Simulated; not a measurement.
Reactions of `O[SiH2]CS`.

Isolated molecules relaxed with PBE0-D4/def2-TZVP; ΔE leaves out vibrations. CCSD(T)/CBS is the MP2 limit (def2-TZVPP, def2-QZVPP) plus CCSD(T) − MP2 in def2-TZVPP, frozen cores. This one scheme is used for every species, atoms too. DFT in def2-TZVPP. B3LYP here is the variant with VWN-RPA as its local correlation; programs differ in this. No spin–orbit coupling; open shells (•) take unrestricted orbitals. Spin–orbit coupling would lower the free atoms: a little for C, O, S, Si. Bonds to Se are less sure, by a few kJ/mol each and by 10 to 20 or more in all where they break to atoms, as the def2 sets lack core-valence functions. Scalar relativity is left out up to krypton. One conformer a species, not always the lowest. Close contacts that the SMILES don't draw, and that count in the energies: S···Al 2.56 Å in `[CH3][AlH][O]CS`.

| reaction | PBE0-D4 (kJ/mol) | ωB97X-V (kJ/mol) | B3LYP-D4 (kJ/mol) | PBE-D4 (kJ/mol) | CCSD(T)/CBS(def2) (kJ/mol) |
| --- | --- | --- | --- | --- | --- |
| `O[SiH2]CS` + `SS` → `O[SiH2]SS` + CH₃SH | -66 | -63 | -65 | -66 | -64 |
| `O[SiH2]CS` + `NC(S)[SiH2]Cl` → `O[SiH2][SiH2]Cl` + `NC(S)CS` | 31 | 34 | 35 | 29 | 36 |
| `O[SiH2]CS` + `C=C[SiH](O)O` → `C=C[SiH](O)O[SiH2]O` + CH₃SH | -116 | -124 | -128 | -109 | -124 |
| `O[SiH2]CS` + H₂Se → `SC[SiH2][SeH]` + H₂O | 28 | 40 | 39 | 28 | 32 |
| `O[SiH2]CS` + `O=C[SiH](O)CF` → `FC[SiH2]CS` + `O=C[SiH](O)O` | -13 | -13 | -13 | -12 | -14 |
| `O[SiH2]CS` + `[CH3][AlH][OH]` → `[CH3][AlH][O]CS` + silanol | 67 | 69 | 70 | 64 | 78 |
| `O[SiH2]CS` → C• + 6 H• + O• + S• + Si• | 3427 | 3464 | 3436 | 3475 | 3459 |
| `O[SiH2]CS` + `N[Si](O)(O)O` → `O[SiH2]N[Si](O)(O)O` + CH₃SH | -71 | -76 | -78 | -68 | -75 |
| `O[SiH2]CS` → `CS[SiH2]O` | -66 | -64 | -65 | -66 | -63 |
| `O[SiH2]CS` + `[SiH3]CS` → `O[SiH2]SC[SiH3]` + CH₃SH | -58 | -56 | -58 | -58 | -57 |

Largest T1 diagnostic: 0.014, for `O=C[SiH](O)O`.

Wall times of runs on species here (3 to 15 atoms): PBE-D4/def2-TZVPP single point (23 runs), 0.25 to 9.5 s each on 2 to 4 threads, plus one NVIDIA H100 GPU for 2 of the runs; PBE0-D4/def2-TZVP vibrational analysis (18 runs), 0.8 s to 3.7 min each on 2 to 4 threads. They ran on various AMD EPYC, Arm Neoverse and Intel Xeon processors (where recorded). Some hosts and some GPUs were shared with other jobs. The program was a development build.
